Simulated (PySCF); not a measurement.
Screening by computed properties: pick the candidate that meets the target.

Species are written as SMILES; each is one conformer at its optimised geometry, gas phase, non-relativistic unless stated. Electronic properties by PySCF.

The conformers computed, where there is a choice (atom-mapped SMILES and torsion angles):
- `[CH2:1]=[N:2][Si@@H:3]1[Si@H:4]([Cl:5])[Si@@H:6]([CH3:7])[Si@@H:8]1[Cl:9]`: C1–N2–Si3–Si4 78°
- `[CH3:1][C@@H:2]1[CH2:3][Si@@H:4]([CH2:5][SiH3:6])[C@H:7]1[F:8]`: C3–Si4–C5–Si6 157°
- `[O:1]=[C:2]([CH2:3][SiH2:4][OH:5])[c:6]1[cH:7][cH:8][cH:9][o:10]1`: O1–C2–C3–Si4 -68°, C2–C3–Si4–O5 45°, O1–C2–C6–C7 -3°, H–O5–Si4–C3 -13°
- `[CH3:1][SiH2:2][CH2:3][C@@H:4]1[CH2:5][CH2:6][Si@H:7]1[F:8]`: C1–Si2–C3–C4 58°, Si2–C3–C4–C5 177°

The conformers of `CN[Si@H](O)[Si](O)(O)[SiH3]` aren't listed.

Question: Wanted: HOMO–LUMO gap between 5 eV and 5.7 eV (PBE0/pcSseg-1) and HOMO energy below -7 eV (PBE0/pcSseg-1), at GFN2-xTB geometries. Which candidate meets both?
A. `C[SiH2]C[C@@H]1CC[Si@H]1F`
B. `CN[Si@H](O)[Si](O)(O)[SiH3]`
C. `[Si@@H]1(C[SiH3])C[C@@H](C)[C@@H]1F`
D. `Cl[Si@H]1[Si@@H]([Si@@H](Cl)[Si@H]1N=C)C`
E. `O=C(C[SiH2]O)c1ccco1`

Answer: E. Computed values:
| species | HOMO–LUMO gap | HOMO energy |
| --- | --- | --- |
| Cl[Si@H]1[Si@@H]([Si@@H](Cl)[Si@H]1N=C)C | 4.46 eV | -6.75 eV |
| O=C(C[SiH2]O)c1ccco1 | 5.43 eV | -7.30 eV |
| CN[Si@H](O)[Si](O)(O)[SiH3] | 6.05 eV | -6.47 eV |
| [Si@@H]1(C[SiH3])C[C@@H](C)[C@@H]1F | 7.91 eV | -7.49 eV |
| C[SiH2]C[C@@H]1CC[Si@H]1F | 8.26 eV | -7.81 eV |

Run times: 5 timed runs behind this (PBE0/pcSseg-1 NMR shielding; inputs of 18 to 21 atoms) needed 48 s to 2.7 min of wall time each (median 65 s), on one thread of Arm Neoverse N1 or Arm Neoverse V1. The hosts were shared with other jobs, which can slow a run.
